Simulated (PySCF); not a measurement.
C5H9NS.
Bonds: C1–C2, C2–S3, S3–C4, C4–C5, C5–C6, C6–N7 (triple). Hydrogens: H8, H9, H10 on C1; H11, H12 on C2; H13, H14 on C4; H15, H16 on C5.

Computed with PySCF at CAM-B3LYP/def2-SVPD, non-relativistic, on one gas-phase PBE0-D3(BJ)/def2-SVP geometry that isn't relaxed in the solvent. The solvent is an IEF-PCM continuum (cavity from Bondi-type radii × 1.2). Specific hydrogen bonds and non-electrostatic terms are outside this model.

Gas phase at CAM-B3LYP/def2-SVPD: HOMO -8.23 eV, LUMO 0.85 eV, dipole 3.77 D.

Task: What does the continuum do to the energy, the frontier levels and the dipole at CAM-B3LYP/def2-SVPD in tetrahydrofuran and dichloromethane?

Result: 
```csv
solvent,ε,E(solvent) − E(gas) (kJ/mol),polarisation term (kJ/mol),distortion of the solute (kJ/mol),HOMO (eV),LUMO (eV),dipole (D)
tetrahydrofuran,7.426,-30.90,-36.17,5.27,-8.03,1.11,4.44
dichloromethane,8.93,-32.15,-37.87,5.72,-8.02,1.11,4.46
```

Polarisation term: ½ Σ q·V over the induced surface charges. Distortion: the rise of the solute's own energy as its density leaves the gas-phase optimum. From tetrahydrofuran to dichloromethane the lowering changes by a factor 1.04, Onsager's factor (ε − 1)/(2ε + 1) by 1.04 and ε itself by 1.2.

Task: Which radius a makes the point-dipole formula ΔE = −[(ε − 1)/(2ε + 1)]·μ²/a³ give the value in dichloromethane, with the gas-phase dipole?

Result: μ = 1.482 au and |ΔE| = 0.01225 Eh give a = 2.24 Å; the farthest nucleus lies 3.97 Å from the centroid of the nuclei, so such a sphere wouldn't even hold the nuclei. The formula assumes a rigid point dipole at the centre of a sphere.

Task: How does the static polarisability (CAM-B3LYP/def2-SVPD, frozen core, with the continuum's full static response) change?

Result: 
```csv
medium,isotropic (au),principal values (au),⟨r²⟩ of the electrons (bohr²)
gas,85.8,"70.9, 79.9, 106.8",1291.1
tetrahydrofuran,110.1,"94.1, 103.6, 132.5",1294.0
dichloromethane,111.3,"95.4, 104.8, 133.6",1294.1
```

The isotropic value in dichloromethane is 1.30 times the gas-phase one; no cavity-field correction is applied. ⟨r²⟩ is taken about the centre of nuclear charge.

The values belong to the conformer `[CH3:1][CH2:2][S:3][CH2:4][CH2:5][C:6]#[N:7]`: C1–C2–S3–C4 66°, C2–S3–C4–C5 -98°, S3–C4–C5–C6 180°.

Time and hardware: 3 timed runs behind this (TDDFT CAM-B3LYP/def2-SVPD; inputs of 16 atoms) took 37 to 45 s of wall time each, on one thread of Arm Neoverse V1. The hosts were shared with other jobs, which can slow a run.
